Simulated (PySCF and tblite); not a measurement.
The numbers below are computed, except where a source is named.
C5H4BrNO, numbered as in [O-:1][n+:2]1[cH:3][cH:4][cH:5][c:6]([Br:7])[cH:8]1.

Geometries GFN2-xTB; weights from B3LYP-D3(BJ)/def2-SVP (IEF-PCM, water) energies and GFN2-xTB thermal corrections, with symmetry numbers and mirror pairs. Conformers within 2.5 kcal/mol (GFN2-xTB free energy) were kept, 4 at most. GIAO shieldings: WP04/pcSseg-1 (IEF-PCM, water). Shifts are against TMS (¹H), TMS (¹³C) at the same level. Programs: PySCF with density fitting and tblite.

(1) What shifts does this protocol give at 298.15 K under fast conformational exchange?

Spin–orbit effects of the heavy atoms on shieldings are missing. At a carbon that bears Br the missing effect is some 10 ppm, beside I tens of ppm. Shifts are unscaled: against experiment ¹³C can be off by 15 ppm or more and ¹H by 0.8 ppm.

Results:

(1) ¹H: 8.29 (H8, 1H), 8.13 (H3, 1H), 7.51 (H4, 1H), 7.41 (H5, 1H) ppm. ¹³C: 150.2 (C8), 148.7 (C6), 147.9 (C3), 136.4 (C5), 134.3 (C4) ppm.

Run time: the run behind this (12 atoms in its input) needed 24 s (wall time) on one thread of AMD EPYC 9R45. The host was shared, so the time is rough.
